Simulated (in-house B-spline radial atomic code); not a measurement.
Ionisation energies along the 17-electron series, configuration [Ne] 3s2 3p5, as differences of self-consistent energies. NIST's values go from ground level to ground level; the uncertainty of those that are theory runs from under 0.1 % in few-electron ions to several per cent in heavy many-electron ones. Computed with a B-spline radial code for spherical atoms: non-relativistic Hartree-Fock, average of the configuration, point nuclei.

This level leaves out relativity, spin-orbit splitting included, which matters for heavy ions.

```csv
ion,configuration after,ionisation energy (eV),IE/(q+1)² (eV),-ε less Coulomb ΔSCF (eV),tabulated value (eV),tabulated kind,computed minus tabulated (eV)
Bi66+,[Ne] 3s2 3p4,7572.3,1.6868,0.89956,7720,tabulated theory,-148
Po67+,[Ne] 3s2 3p4,?,?,?,?,tabulated theory,?
At68+,[Ne] 3s2 3p4,8007.3,1.6819,0.90008,8180,tabulated theory,-173
Rn69+,[Ne] 3s2 3p4,8229.3,1.6795,0.90033,8410,tabulated theory,-181
Fr70+,[Ne] 3s2 3p4,8454.4,1.6771,0.90057,8640,tabulated theory,-186
Ra71+,[Ne] 3s2 3p4,8682.5,1.6749,0.90081,8880,tabulated theory,-197
Ac72+,[Ne] 3s2 3p4,8913.6,1.6727,0.90105,9120,tabulated theory,-206
Th73+,[Ne] 3s2 3p4,9147.8,1.6705,0.90128,9370,tabulated theory,-222
Pa74+,[Ne] 3s2 3p4,9385.0,1.6684,0.9015,9620,tabulated theory,-235
U75+,[Ne] 3s2 3p4,9625.2,1.6664,0.90173,9870,tabulated theory,-245
Np76+,[Ne] 3s2 3p4,?,?,?,?,tabulated theory,?
Pu77+,[Ne] 3s2 3p4,10114.6,1.6625,0.90216,10390,tabulated theory,-275
Am78+,[Ne] 3s2 3p4,10363.9,1.6606,0.90237,10650,tabulated theory,-286
Cm79+,[Ne] 3s2 3p4,?,?,?,?,tabulated theory,?
Bk80+,[Ne] 3s2 3p4,10871.5,1.657,0.90278,11190,tabulated theory,-319
```

(1) Fill in the row of Po67+.

(2) Fill in the row of Np76+.

(3) Fill in the row of Cm79+.

Answers

(1) ionisation energy (eV): 7788.3; IE/(q+1)² (eV): 1.6843; -ε less Coulomb ΔSCF (eV): 0.89982; tabulated value (eV): 7950; computed minus tabulated (eV): -162.

(2) ionisation energy (eV): 9868.4; IE/(q+1)² (eV): 1.6644; -ε less Coulomb ΔSCF (eV): 0.90194; tabulated value (eV): 10130; computed minus tabulated (eV): -262.

(3) ionisation energy (eV): 10616.2; IE/(q+1)² (eV): 1.6588; -ε less Coulomb ΔSCF (eV): 0.90257; tabulated value (eV): 10920; computed minus tabulated (eV): -304.

Cost: 30 timed runs behind this needed 0.02 to 0.09 s of wall time each (median 0.04 s), on one thread (processor not recorded).
